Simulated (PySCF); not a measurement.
## Bonding in (Me2Al-mu-OiPr)2

Compound: (Me2Al-mu-OiPr)2, C₁₀H₂₆Al₂O₂.
Geometry (PBE0-D3(BJ)/def2-SVP, Å), atoms numbered from 1 in this order:
```
atom  x, y, z in Å
Al1    0.7316    1.3386   -0.1388
C2    -0.1223    2.8893   -0.9864
C3     2.5706    1.4156    0.5392
O4     0.4338   -0.2133   -1.1336
C5     1.1058   -0.6413   -2.3130
C6     2.3212   -1.4736   -1.9473
C7     0.1333   -1.3775   -3.2137
Al8   -0.7929   -1.0708   -0.0149
C9    -0.0449   -2.7149    0.7504
C10   -2.6260   -1.0062   -0.7163
O11   -0.4409    0.4539    1.0198
C12   -1.2298    1.0025    2.0695
C13   -1.7039   -0.1135    2.9804
C14   -0.4230    2.0506    2.8117
H15   -1.1775    2.6894   -1.2383
H16    0.3864    3.1623   -1.9276
H17   -0.1009    3.7929   -0.3535
H18    2.7123    2.2364    1.2626
H19    3.3025    1.5841   -0.2700
H20    2.8548    0.4789    1.0476
H21    1.4426    0.2717   -2.8379
H22    2.9932   -0.9091   -1.2852
H23    2.0151   -2.3918   -1.4229
H24    2.8832   -1.7600   -2.8491
H25    0.6176   -1.6630   -4.1590
H26   -0.7383   -0.7480   -3.4428
H27   -0.2238   -2.3008   -2.7277
H28   -0.6671   -3.1096    1.5716
H29    0.9680   -2.5536    1.1560
H30    0.0281   -3.5227    0.0013
H31   -2.7641   -1.7019   -1.5617
H32   -3.3797   -1.2868    0.0395
H33   -2.8894    0.0013   -1.0808
H34   -2.1122    1.4893    1.6122
H35   -2.3361    0.2847    3.7874
H36   -0.8441   -0.6333    3.4304
H37   -2.3029   -0.8521    2.4247
H38   -0.1042    2.8592    2.1350
H39   -1.0229    2.5082    3.6120
H40    0.4741    1.5982    3.2621
```

Bond orders from the PBE0/pcSseg-1 (pcSseg-2 on Al) density (PySCF). Isolated species at its PBE0-D3(BJ)/def2-SVP geometry (one conformer only).

**Question.** Give the Mayer order of every bond between heavy atoms, beside its length.

**Answer.** 
```json
{"bond": "Al1–C2", "length (Å)": "1.963", "Mayer order": "0.948"}
{"bond": "Al1–C3", "length (Å)": "1.962", "Mayer order": "0.941"}
{"bond": "Al1–O4", "length (Å)": "1.867", "Mayer order": "0.473"}
{"bond": "Al1–O11", "length (Å)": "1.871", "Mayer order": "0.458"}
{"bond": "O4–C5", "length (Å)": "1.423", "Mayer order": "0.807"}
{"bond": "O4–Al8", "length (Å)": "1.869", "Mayer order": "0.454"}
{"bond": "C5–C6", "length (Å)": "1.518", "Mayer order": "1.049"}
{"bond": "C5–C7", "length (Å)": "1.516", "Mayer order": "1.058"}
{"bond": "Al8–C9", "length (Å)": "1.962", "Mayer order": "0.940"}
{"bond": "Al8–C10", "length (Å)": "1.964", "Mayer order": "0.945"}
{"bond": "Al8–O11", "length (Å)": "1.876", "Mayer order": "0.458"}
{"bond": "O11–C12", "length (Å)": "1.423", "Mayer order": "0.813"}
{"bond": "C12–C13", "length (Å)": "1.517", "Mayer order": "1.054"}
{"bond": "C12–C14", "length (Å)": "1.517", "Mayer order": "1.055"}
```

**Question.** And the bonds to hydrogen?

**Answer.** C–H: 0.92 to 0.96 (26 bonds).

**Question.** Sum the orders of all bonds at each heavy atom with more than one neighbour.

**Answer.** Al1 2.820, C2 3.762, C3 3.765, O4 1.734, C5 3.838, C6 3.900, C7 3.915, Al8 2.797, C9 3.761, C10 3.762, O11 1.729, C12 3.840, C13 3.909, C14 3.910. Orders between atoms that aren't bonded are not in these sums.

For a closed shell the Mayer order of atoms A and B is Σ (PS)μν (PS)νμ over the basis functions μ on A and ν on B, with P the density and S the overlap matrix.

Run time: the PBE0/pcSseg-1 Al:pcSseg-2 NMR shielding run behind this (40 atoms in its input) took 4.7 min (wall time) on 2 threads of Intel Xeon Platinum 8259CL, with a peak memory of 3.4 GiB. The host was shared with other jobs.
